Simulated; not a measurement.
Reactions of CH$_{6}$AlFSi$_{2}$, SMILES `FC[SiH]1[AlH][SiH2]1`.

Gas-phase electronic energies from the program, PBE0-D4/def2-TZVP geometries. CBS: MP2 limit from def2 TZ/QZ plus the TZ coupled-cluster correction, frozen cores. This one scheme is used for every species, atoms too. DFT in def2-TZVPP. No spin–orbit coupling; open shells (•) take unrestricted orbitals. Spin–orbit coupling would lower the free atoms: a little for Al, C, F, Si. Each species was taken in one conformer, which may not be the lowest. Close contacts that the SMILES don't draw, and that count in the energies: H···Al 1.93 Å in `F[SiH]1[AlH][SiH2]1`.

| reaction | PBE-D4 (eV) | CCSD(T)/CBS(def2) (eV) |
| --- | --- | --- |
| `FC[SiH]1[AlH][SiH2]1` + SiH₄ → `[SiH3]C[SiH]1[AlH][SiH2]1` + H–F | -1.15 | -1.30 |
| `FC[SiH]1[AlH][SiH2]1` + `CC` → `CC[SiH]1[AlH][SiH2]1` + `CF` | -0.09 | -0.14 |
| `FC[SiH]1[AlH][SiH2]1` → `F[Si]1([AlH2])C[SiH2]1` | -2.49 | -2.67 |
| `FC[SiH]1[AlH][SiH2]1` + H₂ → `C[SiH]1[AlH][SiH2]1` + H–F | -1.28 | -1.44 |
| `FC[SiH]1[AlH][SiH2]1` → Al• + C• + F• + 6 H• + 2 Si• | 34.85 | 34.42 |
| `FC[SiH]1[AlH][SiH2]1` + CH₄ → `C[SiH]1[AlH][SiH2]1` + `CF` | -0.09 | -0.14 |
| `FC[SiH]1[AlH][SiH2]1` → `F[SiH]1[AlH][SiH2]1` + `[CH2]` (triplet) | 2.59 | 2.38 |
| `FC[SiH]1[AlH][SiH2]1` + `C[SiH3]` → `[SiH3]C[SiH]1[AlH][SiH2]1` + `CF` | -0.22 | -0.29 |
| `FC[SiH]1[AlH][SiH2]1` → `[F][Al]1[SiH2]C[SiH2]1` | -3.41 | -3.77 |
| `FC[SiH]1[AlH][SiH2]1` + H–F → `F[SiH]1[AlH][SiH2]1` + `CF` | -1.47 | -1.53 |

Largest T1 diagnostic: 0.018, for Al•.

Wall times of runs on species here (2 to 14 atoms): PBE0-D4/def2-TZVPP single point (15 runs), 0.05 to 6.5 s each; PBE-D4/def2-TZVPP single point (15 runs), 0.1 to 5 s each; CCSD(T)/def2-TZVPP single point (15 runs), 0.1 s to 15 min each; PBE0-D4/def2-TZVP vibrational analysis (12 runs), 0.15 s to 7.6 min each. They ran on 2 to 4 threads of various AMD EPYC, Arm Neoverse and Intel Xeon processors (where recorded). Some hosts were shared with other jobs. The program was a development build.
